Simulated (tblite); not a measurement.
Species: C6H5FN (doublet state).
Atom-mapped SMILES: `[CH3:1][c:2]1[c:3][cH:4][cH:5][n:6][c:7]1[F:8]` (hydrogens: H9, H10, H11 on C1; H12 on C4; H13 on C5)

Computed geometry: GFN2-xTB, gas phase. This method treats the open shell by occupation alone, without spin polarisation.

Q: What internal coordinates does the optimisation give?

A: 
```
                 bond  length (bohr)     order
                C1–C2          2.824    single
                C2–C3          2.584  aromatic
                C3–C4          2.581  aromatic
                C4–C5          2.638  aromatic
                C5–N6          2.484  aromatic
                N6–C7          2.465  aromatic
                C7–F8          2.532    single
                C2–C7          2.662  aromatic
C1–H9, C1–H10, C1–H11          2.056    single
               C4–H12          2.036    single
               C5–H13          2.041    single
```

Bonds in one row agree within 0.02 bohr and their mean is given. Orders are formal, as drawn. A selection of angles:
```
   angle  degrees
C1–C2–C3    125.7
C1–C2–C7    120.6
C3–C2–C7    113.7
C2–C3–C4    123.6
C3–C4–C5    116.5
C4–C5–N6    122.4
C5–N6–C7    119.0
N6–C7–F8    116.7
C2–C7–N6    124.9
C2–C7–F8    118.5
```

The C–C distances run from 1.366 Å (C3–C4, aromatic) to 1.495 Å (C1–C2, drawn single), a spread of 0.129 Å. C7 (carbon bonded to C, F and N) is planar (angles 124.9°, 118.5° and 116.7°, sum 360.0°, 0.00 Å off the plane of its three neighbours). Of the pairs four or more bonds apart, F8···H11 is among the closest relative to their van der Waals radii: 2.62 Å, 98 % of the sum of Bondi's values. N6 (nitrogen bonded to 2 C) is bent (angle 119.0°). The 8 heavy atoms lie in one plane (0.002 Å rms). C5 (carbon bonded to C, N and H) is planar (angles 122.4°, 121.4° and 116.3°, sum 360.0°, 0.00 Å off the plane of its three neighbours). The 6-membered ring C2–C3–C4–C5–N6–C7 has internal angles of 113.7° to 124.9° (sum 720°, against 720° for a flat polygon); it is planar, 0.00 Å rms from its mean plane, widest ring torsion 0°.

Its GFN2-xTB frequencies are all real (lowest 22 cm⁻¹).

The run took 0.11 s of wall time on an Arm Neoverse V2 with one thread, shared host. This is the geometry optimisation.
